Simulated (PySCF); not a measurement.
Geometry (Å), X unknown:
```csv
atom,x,y,z
X1,0.00,0.00,-0.46
P2,-0.01,0.00,2.03
H3,1.15,-0.41,2.75
H4,-0.95,-0.82,2.73
H5,-0.25,1.20,2.75
C6,0.01,-0.01,-2.46
O7,0.01,-0.01,-3.61
C8,2.05,-0.01,-0.45
O9,3.19,-0.01,-0.46
C10,-2.04,0.00,-0.46
O11,-3.18,0.00,-0.47
C12,0.01,2.04,-0.47
O13,0.01,3.19,-0.47
C14,-0.01,-2.04,-0.45
O15,-0.02,-3.19,-0.46
```

Total charge 0, multiplicity 1, PBE0-D3(BJ)/def2-SVP geometry.

GIAO shieldings of the other atoms, PBE0, x2c-TZVPall-2c with free s on X and pcSseg-1 elsewhere, two-component X2C with screened spin–orbit coupling, gas phase (PySCF).

```
         atoms  spin-free (ppm)  with spin–orbit (ppm)
            P2            489.7                  524.0
            O7            -91.7                  -91.0
O9/O11/O13/O15            -89.3                  -88.5
            C6            -37.8                  -32.3
C8/C10/C12/C14            -34.9                  -30.1
      H3/H4/H5            27.60                  27.78
```

The difference holds spin–orbit coupling and the nuclei's own spin-dependent field terms, which count from fluorine on.

Question: What is X, and roughly what is its own shielding with spin–orbit coupling?

Answer: X is molybdenum (Mo); σ = 1761 ppm at X1. The compound is Mo(PH3)(CO)5, C$_{5}$H$_{3}$MoO$_{5}$P.

Cost: of two timed runs behind this (inputs of 15 atoms), the shorter took 3.7 min of wall time and the longer 14 min, on one thread of Arm Neoverse V1. The hosts were shared, so the times are rough.
